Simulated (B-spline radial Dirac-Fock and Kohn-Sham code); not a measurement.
# The free meitnerium atom: differential elastic cross section for electrons at 200 keV

Model: relativistic (Dirac) partial waves in the static field of the Dirac-Fock atom with Furness-McCarthy exchange, without polarisation or absorption potentials. Program: a radial B-spline solver.

Input file task.json (cfg lists n, l and occupation; rrms is the nuclear radius in fm):

```json
{"items": [{
  "Z": 109,
  "q": 0,
  "cfg": [[1, 0, 2], [2, 0, 2], [2, 1, 6], [3, 0, 2], [3, 1, 6], [3, 2, 10], [4, 0, 2], [4, 1, 6], [4, 2, 10], [4, 3, 14], [5, 0, 2], [5, 1, 6], [5, 2, 10], [5, 3, 14], [6, 0, 2], [6, 1, 6], [6, 2, 7], [7, 0, 2]],
  "A": 277,
  "rrms": 6.0196,
  "do": "elastic",
  "energies": [[200000, 0]],
  "theta": [0, 1, 2, 3, 5, 7, 10, 15, 20, 25, 30, 40, 50, 60, 70, 80, 90, 100, 110, 120, 130, 140, 150, 160, 170, 180]
}]}
```

Run with: `python xray2_run.py task.json out`

| θ (°) | dσ/dΩ (a₀²/sr) | Sherman function |
| --- | --- | --- |
| 0 | 1180 | 0.000 |
| 1 | 169 | 0.000 |
| 2 | 29.9 | 0.000 |
| 3 | 8.82 | 0.000 |
| 5 | 1.74 | 0.000 |
| 7 | 0.571 | 0.000 |
| 10 | 0.173 | 0.000 |
| 15 | 0.0423 | 0.000 |
| 20 | 0.0148 | 0.004 |
| 25 | 0.00648 | 0.016 |
| 30 | 0.00328 | 0.036 |
| 40 | 0.00116 | 0.086 |
| 50 | 0.000583 | 0.101 |
| 60 | 0.000370 | 0.047 |
| 70 | 0.000269 | -0.063 |
| 80 | 0.000209 | -0.200 |
| 90 | 0.000169 | -0.344 |
| 100 | 0.000139 | -0.480 |
| 110 | 0.000117 | -0.594 |
| 120 | 9.97e-05 | -0.675 |
| 130 | 8.64e-05 | -0.708 |
| 140 | 7.63e-05 | -0.682 |
| 150 | 6.90e-05 | -0.592 |
| 160 | 6.40e-05 | -0.438 |
| 170 | 6.10e-05 | -0.233 |
| 180 | 6.01e-05 | 0.000 |

The total elastic cross section is 0.796 a₀², the first transport cross section 0.00331 a₀² and the second, weighted with (3/2) sin²θ, 0.00695 a₀². The mean deflection is ⟨1 − cos θ⟩ = 0.00416, and 0.082 % of the collisions scatter beyond 90°.

Values without a named source are computed, but for edge energies of neutral atoms, which are taken from tables.
